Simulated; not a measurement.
Q: Neutral fermium: order these configurations by energy. Method: non-relativistic Kohn-Sham, PBE, spin-polarised, spherical densities, point nucleus; computed with a radial shooting solver on a logarithmic mesh with Libxc functionals. Open shells are filled with parallel spins first. [Rn] 5f11 6d1 7s2; [Rn] 5f11 7s2 7p1; [Rn] 5f12 6d1 7s1; [Rn] 5f12 7s1 7p1; [Rn] 5f12 7s2; [Rn] 5f13 6d1; [Rn] 5f13 7p1; [Rn] 5f13 7s1.

A: From the lowest, in eV above it: [Rn] 5f13 7s1 0.000; [Rn] 5f13 7p1 1.452; [Rn] 5f13 6d1 1.949; [Rn] 5f12 7s2 7.147; [Rn] 5f12 6d1 7s1 7.967; [Rn] 5f12 7s1 7p1 8.718; [Rn] 5f11 6d1 7s2 19.953; [Rn] 5f11 7s2 7p1 22.758.

Cost: 8 timed runs behind this needed 0.21 to 2.7 s of wall time each (median 0.23 s), on one thread (processor not recorded).
